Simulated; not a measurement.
Isolated molecules relaxed with PBE0-D4/def2-TZVP; ΔE leaves out vibrations. CCSD(T)/CBS adds triple-zeta CCSD(T) − MP2 to the extrapolated MP2 energy (def2 sets, frozen cores). DFT in def2-TZVPP. For Ga, Ge outer-core shells are correlated without core-valence functions, which leaves a few kJ/mol of doubt a bond. Scalar relativity is left out up to krypton. Each species was taken in one conformer, which may not be the lowest.

Reaction (redistribution): `N[SiH2][CH2][GeH3]` + `[NH2][Ga]([F])[F]` → `[NH2][Ga]([F])[GeH3]` + `N[SiH2]CF`

CCSD(T)/CBS gives +32.5 kcal/mol.

(1) Another level gave +32.4 kcal/mol. Which?
A. B2PLYP/def2-TZVPP
B. PBE0/def2-TZVPP
C. HF/def2-TZVPP
D. PBE-D4/def2-TZVPP

Largest T1 diagnostic among the species: 0.014.

## Answers

(1) C. HF/def2-TZVPP 32.4, PBE0 28.4, B2PLYP 31.1, PBE-D4 26.9 kcal/mol.

In def2-TZVPP, CCSD(T) changes the Hartree–Fock value by +1.3 kcal/mol (the triples alone add +0.2 kcal/mol) and MP2 changes it by +5.1 kcal/mol. From PBE to PBE0 (25 % exact exchange), in def2-TZVPP and without D4, ΔE moves by +2.4 kcal/mol.

CCSD(T)/CBS has its own doubt, a few kJ/mol and more with outer-core shells, so smaller differences from it don't rank the levels.

Wall times of runs on species here (6 to 13 atoms): PBE-D4/def2-TZVPP single point (4 runs), 1.9 to 2.7 s each; CCSD(T)/def2-TZVPP single point (4 runs), 57 s to 3.9 min each. They ran on 2 to 4 threads of Arm Neoverse V2 (where recorded). Some hosts were shared, and the program was a development build.
